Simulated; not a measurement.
Q: Ionisation ladder of mendelevium, from Md88+ to Md100+. Each ion is in the ground configuration listed by NIST, and IE = E(next ion) - E(this ion), with E = 0 for the bare nucleus. All-electron calculation, Dirac Kohn-Sham, exchange-only PBE, spin-unpolarised, spherical densities, finite nucleus; open shells fill j = l - 1/2 first; Fermi nuclear charge, rms radius 5.89 fm (estimated from 0.836 A^(1/3) + 0.57 fm). Program: a radial shooting solver on a logarithmic mesh with Libxc functionals.

| species | configuration | IE, Delta-SCF (eV) | <r> HOMO (bohr) |
|---|---|---|---|
| Md88+ | [Ne] 3s2 3p1 | 14834.9 | 0.110 |
| Md89+ | [Ne] 3s2 | 15293.3 | 0.119 |
| Md90+ | [Ne] 3s1 | ? | 0.118 |
| Md91+ | [Ne] | 31094 | 0.0493 |
| Md92+ | [He] 2s2 2p5 | 31573 | 0.0491 |
| Md93+ | [He] 2s2 2p4 | 32053 | 0.0489 |
| Md94+ | [He] 2s2 2p3 | ? | 0.0487 |
| Md95+ | [He] 2s2 2p2 | 39673 | 0.0376 |
| Md96+ | [He] 2s2 2p1 | 40301 | 0.0374 |
| Md97+ | [He] 2s2 | ? | 0.0470 |
| Md98+ | [He] 2s1 | 41648 | 0.0469 |
| Md99+ | [He] | ? | 0.0118 |
| Md100+ | 1s1 | 164964 | 0.0117 |

Estimate the withheld Delta-SCF values.

A: Md90+: 15484.3 eV (NIST 15400); Md94+: 32534 eV (NIST 32500); Md97+: 41177 eV (NIST 41000); Md99+: 163092 eV (NIST 162066).

Beside tabulated values, note that spin-unpolarised runs miss the spin-polarisation part of the exchange energy of open shells.

Run times: 13 timed runs behind this needed 0.02 to 0.08 s of wall time each (median 0.05 s), on one thread (processor not recorded).
